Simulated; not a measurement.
Computed with an electronic-structure code on PBE0-D4/def2-TZVP structures; ΔE is electronic, products minus reactants. CCSD(T)/CBS is the MP2 limit (def2-TZVPP, def2-QZVPP) plus CCSD(T) − MP2 in def2-TZVPP, frozen cores. Functionals use def2-TZVPP. B3LYP here is the variant with VWN-RPA as its local correlation; programs differ in this. For Ge outer-core shells are correlated without core-valence functions, which leaves a few kJ/mol of doubt a bond. Scalar relativity is left out up to krypton. One conformer a species, not always the lowest.

Reaction (redistribution): `C[SiH2][AlH][O][SiH3]` + `[BH2][GeH2][F]` → `C[SiH2][GeH2][F]` + `[BH2][AlH][O][SiH3]`

`C[SiH2][AlH][O][SiH3]`:

Cartesian coordinates in Å:
```
C -2.058 0.036 0.445
Si -0.990 1.547 0.792
Al 1.379 1.194 0.259
O 1.804 -0.286 -0.441
Si 1.711 -1.777 -1.076
H -1.728 -0.817 1.041
H -3.105 0.236 0.684
H -1.996 -0.250 -0.607
H -1.127 1.940 2.228
H -1.502 2.712 0.006
H 2.565 2.218 0.503
H 2.349 -2.761 -0.162
H 0.290 -2.176 -1.283
H 2.407 -1.817 -2.390
```

`[BH2][GeH2][F]`:

Cartesian coordinates in Å:
```
B -0.246 -1.237 -0.053
Ge 0.219 0.761 -0.001
F -1.076 1.657 0.765
H -1.269 -1.652 0.393
H 0.531 -2.000 -0.544
H 0.369 1.393 -1.398
H 1.473 1.077 0.838
```

`C[SiH2][GeH2][F]`:

```xyz
11

C    -0.565   -1.592    0.389
Si    0.838   -0.400    0.054
Ge   -0.029    1.792   -0.317
F    -1.278    1.602   -1.538
H    -1.269   -1.590   -0.446
H    -1.108   -1.310    1.294
H    -0.185   -2.608    0.519
H     1.612   -0.799   -1.151
H     1.779   -0.325    1.207
H    -0.755    2.412    0.894
H     0.959    2.817   -0.904
```

`[BH2][AlH][O][SiH3]`:

```xyz
10

B     0.364    1.649    1.895
Al   -0.963    0.859    0.439
O    -0.390   -0.370   -0.570
Si    0.312   -1.534   -1.453
H     1.092    2.576    1.674
H     0.442    1.209    3.008
H    -2.464    1.326    0.212
H     0.377   -1.125   -2.882
H     1.697   -1.794   -0.973
H    -0.467   -2.797   -1.350
```

```json
{"level": "r2SCAN-D4", "ΔE (kJ/mol)": "8.9"}
{"level": "B3LYP-D4", "ΔE (kJ/mol)": "6.6"}
{"level": "SCS-MP2/def2-QZVPP", "ΔE (kJ/mol)": "6.5"}
{"level": "CCSD/CBS(def2)", "ΔE (kJ/mol)": "7.4"}
```

Task: What does CCSD(T)/CBS give? (An estimate is asked.)

Result: The calculation gave: +8.5 kJ/mol. The listed levels differ from it by 0.4, -1.9, -2.0, -1.1 kJ/mol.

Largest T1 diagnostic among the species: 0.012.

In def2-TZVPP, CCSD(T) changes the Hartree–Fock value by +6.0 kJ/mol (the triples alone add +1.1 kJ/mol) and MP2 changes it by +5.0 kJ/mol.

CCSD(T)/CBS has its own doubt, a few kJ/mol and more with outer-core shells, so smaller differences from it don't rank the levels.

Wall times of runs on species here (7 to 14 atoms): PBE0-D4/def2-TZVPP single point (4 runs), 2 to 3.4 s each; r2SCAN-D4/def2-TZVPP single point (4 runs), 4 to 6.5 s each; B3LYP-D4/def2-TZVPP single point (4 runs), 2.9 to 5.5 s each; PBE0-D4/def2-TZVP relaxation (4 runs), 15 s to 2.2 min each; CCSD(T)/def2-TZVPP single point (4 runs), 40 s to 7.1 min each; PBE0-D4/def2-TZVP vibrational analysis (3 runs), 64 s to 2.4 min each. They ran on 2 to 4 threads of various Arm Neoverse and Intel Xeon processors (where recorded). Some hosts were shared, and the program was a development build.
